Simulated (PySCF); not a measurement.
H₃B, charge -2, singlet, geometry from GFN2-xTB of the parent state (a state made from the parent by changing its charge) (in this run its highest filled SCF level lies above zero, so its values depend strongly on the basis, on diffuse functions most of all); MP2/cc-pVDZ in PySCF.

Here is a job for PySCF.
```python
from pyscf import gto, scf, mp

mol = gto.M(
    atom='''
B    -0.02295689    0.11293440    0.07973905
H    -1.12938022   -0.24504002   -0.38859424
H     0.47162964   -0.77145882    0.81790375
H     0.77253505    0.45182687   -0.82800475
''',
    basis='cc-pvdz',
    charge=-2,
    verbose=4,
)

mf = scf.RHF(mol)
mf.kernel()

pt = mp.MP2(mf)
pt.kernel()
print('E(MP2) = %.10f' % pt.e_tot)
```

Problem. Predict the main parts of the log of this PySCF run.

Solution. 
```
PySCF version 2.14.0

[INPUT] verbose = 4
[INPUT] num. atoms = 4
[INPUT] num. electrons = 10
[INPUT] charge = -2
[INPUT] spin (= nelec alpha-beta = 2S) = 0
[INPUT] symmetry False subgroup None
[INPUT] Mole.unit = angstrom
[INPUT] Symbol           X                Y                Z      unit          X                Y                Z       unit  Magmom
[INPUT]  1 B     -0.022956890000   0.112934400000   0.079739050000 AA   -0.043382234772   0.213415086042   0.150684965933 Bohr   0.0
[INPUT]  2 H     -1.129380220000  -0.245040020000  -0.388594240000 AA   -2.134219306301  -0.463058527358  -0.734336687184 Bohr   0.0
[INPUT]  3 H      0.471629640000  -0.771458820000   0.817903750000 AA    0.891250851827  -1.457845886180   1.545614083755 Bohr   0.0
[INPUT]  4 H      0.772535050000   0.451826870000  -0.828004750000 AA    1.459879666127   0.853829040019  -1.564702207339 Bohr   0.0

nuclear repulsion = 7.09753913877213
number of shells = 14
number of NR pGTOs = 47
number of NR cGTOs = 29
basis = cc-pvdz
ecp = {}

******** <class 'pyscf.scf.hf.RHF'> ********
method = RHF
initial guess = minao
damping factor = 0
level_shift factor = 0
DIIS = <class 'pyscf.scf.diis.CDIIS'>
diis_start_cycle = 1
diis_space = 8
diis_damp = 0
SCF conv_tol = 1e-09
SCF conv_tol_grad = None
SCF max_cycles = 50
direct_scf = True
direct_scf_tol = 1e-13
Set gradient conv threshold to 3.16228e-05
Initial guess from minao.
init E= -26.0380543015297
  HOMO = -0.0463327989473514  LUMO = 0.194149520568407  gap/eV = 6.54386
cycle= 1 E= -25.9115817155248  delta_E= 0.126  |g|= 0.44  |ddm|= 1.66
  HOMO = 0.394549276984073  LUMO = 0.717256490297896  gap/eV = 8.78131
cycle= 2 E= -25.9903717934634  delta_E= -0.0788  |g|= 0.153  |ddm|= 0.976
  HOMO = 0.313705139012703  LUMO = 0.684445850895705  gap/eV = 10.08837
cycle= 3 E= -25.9997299975328  delta_E= -0.00936  |g|= 0.0197  |ddm|= 0.21
  HOMO = 0.312169719479872  LUMO = 0.686098343695785  gap/eV = 10.17512
cycle= 4 E= -26.0001658691029  delta_E= -0.000436  |g|= 0.00561  |ddm|= 0.165
  HOMO = 0.31293094714756  LUMO = 0.686152036974822  gap/eV = 10.15586
cycle= 5 E= -26.0002370344685  delta_E= -7.12e-05  |g|= 0.00183  |ddm|= 0.105
  HOMO = 0.312728496801406  LUMO = 0.686253804019714  gap/eV = 10.16414
cycle= 6 E= -26.0002461420889  delta_E= -9.11e-06  |g|= 0.000234  |ddm|= 0.0512
  HOMO = 0.312753639377955  LUMO = 0.68616262005311  gap/eV = 10.16098
cycle= 7 E= -26.0002462229535  delta_E= -8.09e-08  |g|= 4.52e-05  |ddm|= 0.00377
  HOMO = 0.312739146667404  LUMO = 0.686171059430196  gap/eV = 10.16160
cycle= 8 E= -26.0002462251491  delta_E= -2.2e-09  |g|= 1.25e-05  |ddm|= 0.000169
  HOMO = 0.312736438700854  LUMO = 0.686173122947627  gap/eV = 10.16173
cycle= 9 E= -26.0002462253329  delta_E= -1.84e-10  |g|= 1.84e-06  |ddm|= 7.91e-05
  HOMO = 0.312736590929338  LUMO = 0.686172965817949  gap/eV = 10.16172
Extra cycle  E= -26.0002462253352  delta_E= -2.32e-12  |g|= 6.63e-07  |ddm|= 4.5e-06
converged SCF energy = -26.0002462253352

******** <class 'pyscf.mp.mp2.RMP2'> ********
nocc = 5, nmo = 29
E(RMP2) = -26.1365004739476  E_corr = -0.136254248612467
E(SCS-RMP2) = -26.1425433951307  E_corr = -0.142297169795507
E_corr(same-spin) = -0.0244706867762915
E_corr(oppo-spin) = -0.111783561836175
E(MP2) = -26.1365004739
```
